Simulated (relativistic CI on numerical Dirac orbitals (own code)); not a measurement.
Calculated levels, Th LI

Calculated at this level of theory: Dirac-Coulomb-Breit CI, KLI orbitals optimised for each configuration, QED by a radiative potential, unscaled Slater integrals (own radial code, finite nucleus).

CI space (outside the closed core [Ar] 3d10): 4s2 4p6 4d4, 4s2 4p6 4d3 4f, 4s2 4p5 4d5, 4s 4p6 4d5, 4s 4p6 4d4 4f, 4s2 4p6 4d3 5s, 4s2 4p6 4d3 5d, 4s2 4p6 4d3 5g, 4p6 4d6, 4p5 4d7, 4s2 4p6 4d2 5s2, 4s2 4p6 4d 4f 5s2, 4s 4p6 4d2 4f 5s2, 4s2 4p6 4d 5s2 5d. Double excitations out of closed p, d and f shells are left out; levels of such configurations are missing from the list, as are those of other unlisted configurations, and high levels can miss mixing partners.

The lowest level is 4s2 4p6 4d4 3P_0, with 61 % of that term; Hund's rules for 4s2 4p6 4d4 give 5D with J = 0, of which the calculation keeps J, while another term leads.

```tsv
No.	Configuration	Term	J	E (eV)	%	Landé g	Lifetime (s)
1	4s2 4p6 4d4	3P	0	0.000	61		
2	4s2 4p6 4d4	5D	1	46.690	55	1.494	7.91e-07
3	4s2 4p6 4d4	3F	4	53.665	28	1.057	
4	4s2 4p6 4d4	5D	2	55.288	28	1.184	1.78e-04
5	4s2 4p6 4d4	3F	3	56.946	31	1.103	6.27e-03
6	4s2 4p6 4d4	5D	0	98.125	67		3.47e-07
7	4s2 4p6 4d4	5D	2	98.171	58	1.318	4.69e-07
8	4s2 4p6 4d4	3H	4	100.178	40	1.138	7.82e-07
9	4s2 4p6 4d4	5D	3	100.908	48	1.189	7.92e-07
10	4s2 4p6 4d4	3H	5	103.347	66	1.083	1.61e-06
11	4s2 4p6 4d4	1I	6	105.314	55	1.067	2.91e-03
12	4s2 4p6 4d4	3D	1	105.757	45	1.045	8.50e-07
13	4s2 4p6 4d4	3F	3	107.329	45	1.053	1.23e-06
14	4s2 4p6 4d4	3G	4	108.115	52	1.032	3.99e-06
15	4s2 4p6 4d4	3F	2	108.853	34	1.070	2.62e-06
16	4s2 4p6 4d4	3F	2	115.686	53	0.969	7.08e-07
17	4s2 4p6 4d4	3F	4	118.426	65	1.175	2.59e-06
18	4s2 4p6 4d4	1D	2	125.305	48	1.096	1.23e-05
19	4s2 4p6 4d4	1S	0	134.508	52		2.54e-06
20	4s2 4p6 4d4	5D	4	151.721	42	1.177	3.87e-07
21	4s2 4p6 4d4	3F	3	152.252	40	1.220	3.47e-07
22	4s2 4p6 4d4	3D	1	154.929	45	1.042	2.85e-07
23	4s2 4p6 4d4	3G	5	156.133	66	1.136	6.93e-07
24	4s2 4p6 4d4	3H	6	156.707	55	1.085	8.37e-07
25	4s2 4p6 4d4	3F	2	160.231	45	1.058	4.48e-07
26	4s2 4p6 4d4	3D	3	161.343	37	1.086	5.96e-07
27	4s2 4p6 4d4	1S	0	164.983	69		7.63e-07
28	4s2 4p6 4d4	3P	1	169.112	87	1.392	5.00e-07
29	4s2 4p6 4d4	3F	3	169.327	63	1.057	6.94e-07
30	4s2 4p6 4d4	1G	4	169.884	62	1.051	6.50e-07
31	4s2 4p6 4d4	1D	2	171.510	56	1.116	7.01e-07
32	4s2 4p6 4d4	3F	4	208.815	45	1.170	2.82e-07
33	4s2 4p6 4d4	1D	2	213.856	30	1.132	2.75e-07
34	4s2 4p6 4d4	3P	0	227.024	57		2.33e-07
35	4s2 4p5 4d5	5D°	4	270.221	29	1.320	6.99e-11
36	4s2 4p5 4d5	3P°	2	273.969	24	1.255	6.72e-11
37	4s2 4p5 4d5	3D°	3	280.474	29	1.295	6.89e-11
38	4s2 4p5 4d5	3D°	1	286.341	28	0.872	3.02e-12
39	4s2 4p6 4d3 4f	3H°	4	308.713	39	0.808	1.28e-09
40	4s2 4p6 4d3 4f	3F°	2	311.628	35	0.866	7.63e-10
41	4s2 4p5 4d5	7P°	4	313.903	36	1.363	7.22e-11
42	4s2 4p6 4d3 4f	3G°	3	317.494	35	0.816	4.94e-10
43	4s2 4p5 4d5	5P°	2	317.951	14	1.322	4.35e-11
44	4s2 4p5 4d5	5P°	3	318.678	21	1.324	5.36e-11
45	4s2 4p5 4d5	5F°	5	319.564	33	1.258	6.08e-11
46	4s2 4p5 4d5	3H°	6	320.587	37	1.187	8.75e-11
47	4s2 4p5 4d5	5D°	3	320.834	24	1.259	4.00e-11
48	4s2 4p5 4d5	5P°	1	321.587	33	1.552	7.46e-11
49	4s2 4p5 4d5	3F°	4	322.431	39	1.154	6.62e-11
50	4s2 4p5 4d5	3P°	2	322.454	23	1.209	5.39e-11
51	4s2 4p5 4d5	3G°	5	323.918	22	1.080	9.02e-11
52	4s2 4p5 4d5	3I°	7	324.299	45	1.157	1.55e-10
53	4s2 4p5 4d5	3F°	4	325.233	22	1.155	5.31e-11
54	4s2 4p5 4d5	3F°	3	328.182	29	1.180	6.18e-11
55	4s2 4p5 4d5	3H°	6	330.702	44	1.142	1.52e-10
56	4s2 4p5 4d5	3G°	4	330.774	25	1.173	1.51e-10
57	4s2 4p5 4d5	3G°	5	330.921	31	1.150	4.75e-11
58	4s2 4p5 4d5	3D°	2	332.185	22	1.224	9.48e-11
59	4s2 4p5 4d5	5D°	0	332.662	39		2.87e-12
60	4s2 4p5 4d5	3D°	1	333.343	34	0.849	1.04e-11
61	4s2 4p5 4d5	5D°	3	335.112	16	1.200	4.03e-11
62	4s2 4p5 4d5	3F°	2	335.500	27	1.107	1.62e-11
63	4s2 4p5 4d5	3D°	1	336.814	17	1.065	2.91e-12
64	4s2 4p5 4d5	5F°	2	337.646	14	1.106	2.87e-12
65	4s2 4p5 4d5	3F°	4	337.723	21	1.100	1.63e-11
66	4s2 4p5 4d5	3G°	5	338.129	18	1.049	5.37e-12
67	4s2 4p5 4d5	3D°	2	340.543	29	1.157	6.25e-12
68	4s2 4p5 4d5	3G°	3	341.144	14	1.016	3.17e-12
69	4s2 4p5 4d5	3G°	4	341.772	17	1.040	3.70e-12
70	4s2 4p5 4d5	3G°	5	341.955	34	1.091	8.70e-12
```

Energies count from the lowest computed level; ° marks odd parity; lifetimes are radiative, by E1, M1, E2, M2, E3 decay to levels of this space only; some are left blank where a channel outside the calculation adds to the decay or the decay crosses a small, uncertain gap.

The mean weight of the leading LS term, summed over parents, in these 70 levels is 39 %, and that of the leading jj configuration (from the same eigenvectors) 90 %, so jj coupling describes them better and the LS labels are nominal.

At this charge energies of transitions that change n are usually good to better than 1 %, and those within a shell (Δn = 0) to a few per cent.

LS names give the leading component of a level, which can be under half, so a name can repeat, a term be missing and a line seem to break the LS rules.

The run behind this needed 2.3 s of wall time on one thread of Intel Xeon Platinum 8259CL (Skylake/Cascade Lake). The host was shared with other jobs, which can slow a run.
